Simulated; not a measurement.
All-electron atom: Po II in [Hg] 6p3.

Method: scalar-relativistic Kohn-Sham, LDA (Slater exchange, Perdew-Zunger correlation), spin-polarised, spherical densities, finite nucleus; open shells are filled with parallel spins first (spin-orbit coupling, left out, can overturn this in heavy ions); Fermi nuclear charge, rms radius 5.5628 fm; computed with a radial shooting solver on a logarithmic mesh with Libxc functionals.

Energy parts (eV):
total: -603370.78
kinetic: 686097.99
electron-nucleus: -1509084.75
Hartree: 230252.22
exchange-correlation: -10636.24

Orbitals (lengths in bohr, moments of r in powers of bohr; r(max) is where P^2 peaks):
1s up: occ. 1; eigenvalue (eV) -93147.11; r(max) 0.009489
1s down: occ. 1; eigenvalue (eV) -93147.05; r(max) 0.009489
2s up: occ. 1; eigenvalue (eV) -16821.53; r(max) 0.05530
2s down: occ. 1; eigenvalue (eV) -16821.51; r(max) 0.05530
2p up: occ. 3; eigenvalue (eV) -14362.67; r(max) 0.04623
2p down: occ. 3; eigenvalue (eV) -14362.63; r(max) 0.04623
3s up: occ. 1; eigenvalue (eV) -4088.839; r(max) 0.1560
3s down: occ. 1; eigenvalue (eV) -4088.806; r(max) 0.1560
3p up: occ. 3; eigenvalue (eV) -3388.475; r(max) 0.1566
3p down: occ. 3; eigenvalue (eV) -3388.438; r(max) 0.1566
3d up: occ. 5; eigenvalue (eV) -2692.940; r(max) 0.1275
3d down: occ. 5; eigenvalue (eV) -2692.907; r(max) 0.1275
4s up: occ. 1; eigenvalue (eV) -956.6034; r(max) 0.3497
4s down: occ. 1; eigenvalue (eV) -956.5507; r(max) 0.3497
4p up: occ. 3; eigenvalue (eV) -726.9985; r(max) 0.3698
4p down: occ. 3; eigenvalue (eV) -726.9414; r(max) 0.3698
4d up: occ. 5; eigenvalue (eV) -467.3143; r(max) 0.3749
4d down: occ. 5; eigenvalue (eV) -467.2514; r(max) 0.3749
4f up: occ. 7; eigenvalue (eV) -182.0320; r(max) 0.3341
4f down: occ. 7; eigenvalue (eV) -181.9630; r(max) 0.3341
5s up: occ. 1; eigenvalue (eV) -180.5097; r(max) 0.7523
5s down: occ. 1; eigenvalue (eV) -180.3661; r(max) 0.7523
5p up: occ. 3; eigenvalue (eV) -114.8351; r(max) 0.8386
5p down: occ. 3; eigenvalue (eV) -114.6693; r(max) 0.8387
5d up: occ. 5; eigenvalue (eV) -41.9563; r(max) 0.9983
5d down: occ. 5; eigenvalue (eV) -41.5713; r(max) 0.9970
6s up: occ. 1; eigenvalue (eV) -25.8334; r(max) 1.780
6s down: occ. 1; eigenvalue (eV) -24.3507; r(max) 1.762
6p up: occ. 3; eigenvalue (eV) -13.8457; r(max) 2.234
6p down: occ. 0; eigenvalue (eV) -12.1546; r(max) 2.217

The highest occupied level is 6p up at -13.846 eV. The spin density at the nucleus is -16.38 e/bohr^3 (1s -1.02, 2s 0.29, 3s 0.22, 4s -0.06, 5s -0.10, 6s -15.72). For comparison, the ionisation energy in NIST's Atomic Spectra Database is 19 eV (semi-empirical). In exact Kohn-Sham theory the highest level is minus the ionisation energy, but local and semilocal functionals leave it too shallow, through self-interaction and a potential that decays too fast; potentials with the right tail come closer. The density falls to 0.001 e/bohr^3 at r = 4.33 bohr. The electron density at the nucleus is 3.473e+06 e/bohr^3 (large components only).

The calculation behind this took 0.36 s on one thread of Arm Neoverse N1. The host was shared with other jobs, which can slow a run.
